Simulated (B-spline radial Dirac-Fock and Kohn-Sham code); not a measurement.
# X-ray lines that fill the 2s vacancy in Lr²⁺

System: lawrencium as Lr²⁺ in the configuration 1s2 2s2 2p6 3s2 3p6 3d10 4s2 4p6 4d10 4f14 5s2 5p6 5d10 5f14 6s2 6p6 7s1.

Input of the calculation (task.json; shells as n, l, electrons):

```json
{"items": [{
  "Z": 103,
  "q": 2,
  "cfg": [[1, 0, 2], [2, 0, 2], [2, 1, 6], [3, 0, 2], [3, 1, 6], [3, 2, 10], [4, 0, 2], [4, 1, 6], [4, 2, 10], [4, 3, 14], [5, 0, 2], [5, 1, 6], [5, 2, 10], [5, 3, 14], [6, 0, 2], [6, 1, 6], [7, 0, 1]],
  "A": 266,
  "rrms": 5.9465,
  "do": ["binding", "quiet", "decay"],
  "holes": ["K", "L1", "L2", "L3", "M1", "M2", "M3", "M4", "M5", "N1", "N2", "N3", "N4", "N5", "N6", "N7"]
}]}
```

Launch: `python xray_run.py task.json out`

The computed values come from an atomic code on a B-spline grid: independent-particle rates on relativistic LDA orbitals of the hole state (multipoles up to L = 3, Coulomb Auger matrix elements, transition energies from Dirac-Fock).

```
 line  multipole  energy (eV)  width (meV)  share (%)
L1-L3         E1       7734.2          467       10.5
  Lβ4         E1      22610.6         1640       36.8
  Lβ3         E1      24221.8          994       22.3
L1-M4         E2      24913.8         96.2       2.16
L1-M5         E2      25212.7          142       3.18
  Lγ2         E1      28119.4          456       10.2
  Lγ3         E1      28566.1          343       7.70
L1-N4         E2      28897.1         17.8      0.401
L1-N5         E2      28975.0         28.9      0.649
L1-N7         E3      29433.4        0.566     0.0127
L1-O2         E1      29662.9          124       2.79
  Lγ4         E1      29779.2         95.5       2.15
L1-O4         E2      29912.5         3.75     0.0843
L1-O5         E2      29929.9         6.13      0.138
L1-P2         E1      30047.4         21.8      0.491
L1-P3         E1      30067.1         14.8      0.333
```

The listed lines hold 100.0 % of the radiative rate. The radiative width is 4.45 eV in the length form and 4.49 eV in the velocity form; the two differ because the transition energies are not eigenvalue differences of the potential that gave the orbitals.
